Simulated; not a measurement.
Reactions of `O[SiH2][O][ZnH]`.

Calculated with an electronic-structure code (gas phase, PBE0-D4/def2-TZVP geometries, no zero-point term in ΔE). CCSD(T)/CBS is the MP2 limit (def2-TZVPP, def2-QZVPP) plus CCSD(T) − MP2 in def2-TZVPP, frozen cores. This one scheme is used for every species. DFT in def2-TZVPP. Scalar relativity is left out up to krypton. One conformer a species, not always the lowest.

```
                                                             reaction  PBE-D4 (kcal/mol)  ωB97X-V (kcal/mol)  CCSD(T)/CBS(def2) (kcal/mol)
`O[SiH2][O][ZnH]` + `C1=C[SiH2]1` → `[ZnH][C]1=C[SiH2]1` + `O[SiH2]O`               11.6                14.9                          14.7
                    `O[SiH2][O][ZnH]` + CH₄ → `C[SiH2][O][ZnH]` + H₂O               25.4                27.7                          27.2
                  `O[SiH2][O][ZnH]` + `BS` → `B[S][ZnH]` + `O[SiH2]O`               -5.4                -3.2                          -3.8
                `O[SiH2][O][ZnH]` + `OCF` → `FC[O][ZnH]` + `O[SiH2]O`                2.1                 2.5                           3.1
```

Largest T1 diagnostic: 0.017, for `B[S][ZnH]`.

Wall times of runs on species here: PBE0-D4/def2-TZVP vibrational analysis (9 runs), 0.8 s to 2.3 min each. They ran on 2 to 4 threads of various AMD EPYC, Arm Neoverse and Intel Xeon processors (where recorded), plus one NVIDIA H100 GPU for one of the runs. Some shared hosts and GPUs; development build.
